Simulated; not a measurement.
Tm II, configuration [Xe] 4f13 6s1. Calculated with a radial shooting solver on a logarithmic mesh with Libxc functionals: Dirac Kohn-Sham, PBE, spin-unpolarised, spherical densities, point nucleus; open shells are shared between the two j in proportion to 2j + 1; speed of light set to 102.777 atomic units (0.75 times the physical value, a model run).

Unscreened Slater integrals over Kohn-Sham orbitals (cm^-1). Large and small components are both included.

\begin{tabular}{lr}
integral & value \\ \hline
F0(4f7/2,4f7/2) & 242910 \\
F2(4f7/2,4f7/2) & 110030 \\
F4(4f7/2,4f7/2) & 68105 \\
F6(4f7/2,4f7/2) & 48751 \\
F0(4f7/2,4f5/2) & 248890 \\
F2(4f7/2,4f5/2) & 113240 \\
F4(4f7/2,4f5/2) & 70178 \\
G2(4f7/2,4f5/2) & 112690 \\
G4(4f7/2,4f5/2) & 69859 \\
G6(4f7/2,4f5/2) & 50034 \\
F0(4f7/2,6s1/2) & 77175 \\
G3(4f7/2,6s1/2) & 3824.2 \\
F0(4f7/2,5p3/2) & 157080 \\
F2(4f7/2,5p3/2) & 53991 \\
G2(4f7/2,5p3/2) & 30897 \\
G4(4f7/2,5p3/2) & 22956 \\
F0(4f5/2,4f5/2) & 255140 \\
F2(4f5/2,4f5/2) & 116700 \\
F4(4f5/2,4f5/2) & 72421 \\
F0(4f5/2,6s1/2) & 77507 \\
G3(4f5/2,6s1/2) & 3383.9 \\
F0(4f5/2,5p3/2) & 159040 \\
F2(4f5/2,5p3/2) & 53313 \\
G2(4f5/2,5p3/2) & 29293 \\
G4(4f5/2,5p3/2) & 21988 \\
F0(6s1/2,6s1/2) & 59734 \\
F0(6s1/2,5p3/2) & 73805 \\
G1(6s1/2,5p3/2) & 8337.0 \\
F0(5p3/2,5p3/2) & 132800 \\
F2(5p3/2,5p3/2) & 70864 \\
\end{tabular}

The run behind this took 0.21 s of wall time on one thread (processor not recorded).
